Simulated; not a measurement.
The structure below was handed to an optimiser as a first guess. GeO3, start arrangement: linear chain, atoms in the order O-O-Ge-O.

```xyz
4

O      0.0000     0.0000    -2.6103
O      0.0000     0.0000    -0.8701
Ge     0.0000     0.0000     0.8701
O      0.0000     0.0000     2.6103
```
Charge 0, spin multiplicity 1.

Question: Does this structure survive relaxation with B3LYP (VWN5)-D3(BJ)/def2-TZVP, restricted as run, and what comes out?

Answer: After 6 energy evaluations the energy has fallen by 22.4 kcal/mol and the atoms remain a linear chain O–O–Ge–O. Against the start: Newly counted as bonds: O1–O2 (1.74 → 1.41 Å). The end point (C∞v): saddle of order 2, 724i, 724i cm⁻¹. The lowest imaginary mode moves mainly O2. The symmetry of the start probably held the run here.
Pushed off the saddle, the structure relaxes by a further 44.6 kcal/mol and now it ends as a complex of O2 + GeO (closest contact O2···Ge3 2.8 Å). No longer counted as bonds: O2–Ge3 (1.61 → 2.85 Å). The end point (Cs): one soft mode at 17i cm⁻¹, too small to tell a shallow saddle point from a minimum.

Final geometry:
```xyz
4

O      0.0000     0.0162    -2.4726
O      0.0000    -0.5065    -1.3810
Ge     0.0000     0.6074     1.2413
O      0.0000    -0.2794     2.6124
```

Another start of this set ends 19.1 kcal/mol lower at this level (planar, 4 bonds (1 Ge with 2 neighbours, 3 O with 2 neighbours); C2v). The multiplicity was held at 1; other spin states were not compared. The O2 molecule in the complex is therefore closed-shell singlet oxygen, not the triplet ground state, and the triplet complex probably lies lower. At the end point: Distances between the pieces and their soft modes are only loosely converged. Bonds are judged by distance (1.2 times the sum of covalent radii, 1.32 for bridging hydrogen, 1.5 where pieces are held stiffly; atoms across a flat four-ring of two O, N, S or halogen bridges, and doubly bridged s-block atoms, are not joined).
